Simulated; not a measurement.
Someone proposes this structure and relaxes it. ZnCl2 (intended: bonds Zn1–Cl2, Zn1–Cl3), positions of Zn1 and Cl2 exchanged.

```xyz
3

Zn     1.5190     0.3776    -1.4564
Cl     0.0000     0.0000     0.0000
Cl    -1.5190    -0.3776     1.4564
```
Charge 0, spin multiplicity 3.

Calculation: PBE0/def2-TZVP, unrestricted.

After 7 energy evaluations the energy has fallen by 1.03 eV and it ends as a complex of ClZn + Cl (closest contact Cl2···Cl3 3.2 Å). Against the start: No longer counted as bonds: Cl2–Cl3 (2.14 → 3.23 Å). The end point (C∞v): saddle of order 2, 43i, 43i cm⁻¹. The lowest imaginary mode moves mainly Cl2. The symmetry of the start probably held the run here.
Displaced along the imaginary mode, the structure relaxes by a further 0.77 eV and now the intended bonds are there. Newly counted as bonds: Zn1–Cl3 (5.40 → 2.35 Å). The end point (C2v): minimum.

Final geometry:
```xyz
3

Zn     0.1587     0.1768    -1.2584
Cl     1.2485     0.0598     0.8202
Cl    -1.3692    -0.2367     0.4778
```

At the end point <S²> = 2.01. The multiplicity was held at 3; other spin states were not run. This triplet is an excited state: the ground state of ZnCl2 is a linear closed-shell singlet, and the bent minimum belongs to the triplet surface. At the first point: Which piece holds the spin is not read from the run. Bonds are judged by distance (1.2 times the sum of covalent radii, 1.32 for bridging hydrogen, 1.5 where pieces are held stiffly; atoms across a flat four-ring of two O, N, S or halogen bridges, and doubly bridged s-block atoms, are not joined).
